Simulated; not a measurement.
Reactions of `C=C=[C](F)[SnH3]`.

Isolated molecules relaxed with PBE0-D4/def2-TZVP; ΔE leaves out vibrations. CCSD(T)/CBS is the MP2 limit (def2-TZVPP, def2-QZVPP) plus CCSD(T) − MP2 in def2-TZVPP, frozen cores. This one scheme is used for every species. Elements past krypton have def2 core potentials. For Sn outer-core shells are correlated without core-valence functions, which leaves a few kJ/mol of doubt a bond. Each species was taken in one conformer, which may not be the lowest.

Order these by ΔE at CCSD(T)/CBS, lowest first. (An estimate is asked.)
A. `C=C=[C](F)[SnH3]` + `C=[CH][AlH2]` → `C=[C]([AlH2])[SnH3]` + `C=C=CF`
B. `C=C=[C](F)[SnH3]` + HCl → `[Cl][SnH3]` + `C=C=CF`
C. `C=C=[C](F)[SnH3]` + NH₃ → `C=C=C(N)F` + `[SnH4]`
D. `C=C=[C](F)[SnH3]` + `N[SiH]([SiH3])Cl` → `N[SiH]([SiH3])[SnH3]` + `C=C=C(F)Cl`
E. `C=C=[C](F)[SnH3]` + `CCS` → `CC[S][SnH3]` + `C=C=CF`
F. `C=C=[C](F)[SnH3]` + `FC[SiH3]` → `F[CH]([SiH3])[SnH3]` + `C=C=CF`

B (-24.2 kcal/mol), E (-16.7 kcal/mol), A (-0.4 kcal/mol), F (+3.2 kcal/mol), C (+8.9 kcal/mol), D (+34.4 kcal/mol).

Largest T1 diagnostic: 0.014, for `C=C=[C](F)[SnH3]`.

Wall-clock times of runs on species here (2 to 13 atoms): PBE0-D4/def2-TZVPP single point (16 runs), 0.2 to 5.5 s each; PBE0-D4/def2-TZVP vibrational analysis (13 runs), 1.5 s to 6.5 min each. They ran on 2 to 4 threads of various AMD EPYC, Arm Neoverse and Intel Xeon processors (where recorded). Some hosts were shared with other jobs. The program was a development build.
